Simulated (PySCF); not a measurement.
Job file and geometry (Å, from GFN2-xTB) of an NMR shielding run on `[SiH3]O[SiH2]O[SiH2]Br`, BrH7O2Si3, GIAO PBE0/pcSseg-1 NMR shielding, non-relativistic, gas phase (PySCF); density fitting, a coarse starting grid and PySCF grid level 2 are the driver's defaults:

```
$ OMP_NUM_THREADS=1 python probes_run.py task.json out

{"job": {"kind": "nmr", "xc": "PBE0", "basis": "pcSseg-1"}, "charge": 0, "multiplicity": 1}
Si     2.325190     0.331471    -0.909330
O      1.277195    -0.247088     0.197881
Si     0.166048    -0.786808     1.215617
O     -1.313643    -0.357212     0.691110
Si    -2.518488     0.266356    -0.155941
Br    -1.716849     1.281691    -1.932262
H      1.552846     1.018489    -1.935972
H      3.209493     1.217517    -0.152669
H      3.033251    -0.849082    -1.404024
H      0.160352    -2.239829     1.185370
H      0.321939    -0.103589     2.488907
H     -3.342052    -0.823472    -0.645175
H     -3.159670     1.292044     0.645514
```

Question: What does the program print?

Answer: 
```
coarse grid: 54232 points
cycle   1  E = -3596.1491200137  dE = -5.287e-01  |g| = 1.229e+00  |ddm| = 3.489e+00
cycle   2  E = -3595.8328300729  dE =  3.163e-01  |g| = 1.683e+00  |ddm| = 1.985e+00
cycle   3  E = -3596.3296174445  dE = -4.968e-01  |g| = 2.347e-01  |ddm| = 1.511e+00
cycle   4  E = -3596.3389314652  dE = -9.314e-03  |g| = 3.566e-02  |ddm| = 1.930e-01
cycle   5  E = -3596.3390967790  dE = -1.653e-04  |g| = 1.169e-02  |ddm| = 4.135e-02
cycle   6  E = -3596.3391326192  dE = -3.584e-05  |g| = 4.063e-03  |ddm| = 1.485e-02
cycle   7  E = -3596.3391350158  dE = -2.397e-06  |g| = 1.485e-03  |ddm| = 3.681e-03
final grid: 108872 points
cycle   8  E = -3596.3391036796  dE =  4.883e-07  |g| = 2.323e-03  |ddm| = 2.585e-03
cycle   9  E = -3596.3391022200  dE =  1.460e-06  |g| = 3.746e-03  |ddm| = 3.818e-03
cycle  10  E = -3596.3391046203  dE = -2.400e-06  |g| = 1.574e-04  |ddm| = 2.345e-03
cycle  11  E = -3596.3391046271  dE = -6.798e-09  |g| = 1.534e-05  |ddm| = 1.681e-04
cycle  12  E = -3596.3391046272  dE = -5.093e-11  |g| = 4.648e-06  |ddm| = 2.236e-05
converged SCF energy = -3596.3391046272

GIAO shielding tensors (ppm)
atom      isotropic    diamagn.    paramagn.     s11        s22        s33       span
  0 Si     391.287     880.255    -488.967    356.909    362.800    454.153     97.243
  1 O      293.932     398.335    -104.403    232.352    279.427    370.017    137.665
  2 Si     401.310     880.887    -479.577    388.976    406.946    408.007     19.031
  3 O      247.523     400.195    -152.671    188.392    212.008    342.171    153.780
  4 Si     377.418     879.197    -501.778    352.686    370.115    409.454     56.767
  5 Br    2556.317    3128.403    -572.086   2146.762   2711.340   2810.850    664.088
  6 H       26.243      30.966      -4.723     21.306     27.935     29.489      8.183
  7 H       26.451      29.049      -2.598     23.048     24.586     31.720      8.672
  8 H       26.450      29.023      -2.573     23.058     24.582     31.709      8.651
  9 H       26.676      29.698      -3.022     22.910     24.522     32.596      9.686
 10 H       26.675      29.766      -3.091     22.910     24.519     32.595      9.684
 11 H       25.898      27.842      -1.944     21.162     24.269     32.265     11.103
 12 H       25.893      27.917      -2.024     21.160     24.265     32.255     11.095
```

Relativistic effects, spin–orbit coupling among them, are left out; they matter for Br and for the light atoms bonded to it.

Size and cost of the density-fitted run: 182 basis functions, 45 s wall time on 1 thread of an Arm Neoverse N1, shared host; peak memory 0.83 GiB.
